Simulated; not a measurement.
A structure relaxed at B3LYP-D4/def2-SVPD, charge -1, singlet:

```
atom   x (Å)   y (Å)   z (Å)
  B1   0.631  -2.212   0.312
  B2   1.599  -1.548  -0.658
  B3  -1.755   0.789   1.046
  B4  -0.603  -1.594   1.025
  B5   1.599  -0.085  -1.180
  B6  -1.139   1.920   0.177
  B7   0.076   2.043  -0.785
  C8   1.087   1.227  -1.259
  C9  -1.493  -0.541   1.322
```

Question: Give its formula and point group.

Answer: B₇C₂⁻. Point group C2v (tolerance 0.1 Å).

Question: Summarise the bond lengths by kind (pairs closer than 1.2 times the sum of covalent radii, bridged metal pairs left out).

Answer: 5 × B–B 1.52 to 1.55 Å; 4 × B–C 1.38 to 1.41 Å.

The restricted singlet is unstable towards broken spin symmetry in Hartree–Fock (as tested in another run); at B3LYP-D4/def2-SVPD this wasn't settled. Another isomer (singlet) lies 3.52 eV lower at PBE0-D4/def2-TZVPD; other spin states weren't run for this one.

Timing: the B3LYP-D4/def2-SVPD relaxation behind this (9 atoms in its input) took 16 s of wall time on 4 threads of Arm Neoverse V2. The host was shared with other jobs. The program was a development build.
